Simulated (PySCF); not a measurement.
Molecule: `C#C[C@H]1CC[SiH2]1`, C₅H₈Si.

Geometry:
```
atom   x (Å)   y (Å)   z (Å)
  C1   2.978  -0.410   0.594
  C2   1.890  -0.098   0.156
  C3   0.589   0.269  -0.342
  C4  -0.451  -0.859  -0.628
  C5  -1.777  -0.101  -0.367
 Si6  -0.776   1.064   0.742
  H7   3.941  -0.687   0.979
  H8   0.690   0.903  -1.242
  H9  -0.352  -1.319  -1.625
 H10  -0.318  -1.662   0.115
 H11  -2.604  -0.700   0.037
 H12  -2.130   0.418  -1.272
 H13  -0.982   2.543   0.677
 H14  -0.706   0.624   2.166
```

Spin–spin couplings on one PBE0-D3(BJ)/def2-SVP geometry, PySCF 2.14.0 with density-fitted response routines, gas phase, non-relativistic, equivalent pairs averaged (spin–dipole term only in couplings to heteroatoms); isotopes 13C, 1H, 29Si; basis pcJ-1.

**Question.** How do the couplings (Hz) change with the functional? Times are CPU seconds on 1 thread of an Arm Neoverse V2, shared host.

**Answer.** 
```tsv
functional	functions	1J(C1,H7)	1J(Si6,H14)	1J(Si6,H13)	1J(C1,C2)	1J(C5,H11)	1J(C4,H9)	1J(C3,H8)	core-s
LDA	246	216.6	-179.1	-175.8	175.1	115.6	114.0	106.5	23
PBE	246	251.0	-195.7	-190.9	186.6	136.2	135.2	126.6	34
KT2	246	276.8	-223.2	-218.1	170.5	145.2	142.7	134.6	35
B3LYP	246	271.8	-217.7	-213.3	198.3	147.7	147.5	137.7	49
PBE0	246	257.5	-204.5	-200.6	192.7	140.1	140.0	130.9	50
B97-2	246	247.3	-214.5	-210.9	192.5	133.8	133.5	123.8	50
BHandHLYP	246	289.1	-230.4	-226.8	213.3	157.7	158.5	148.2	56
CAM-B3LYP	246	267.3	-214.4	-210.8	196.8	144.8	144.9	135.1	73
``` Left out for a near triplet instability: HF/pcJ-1.
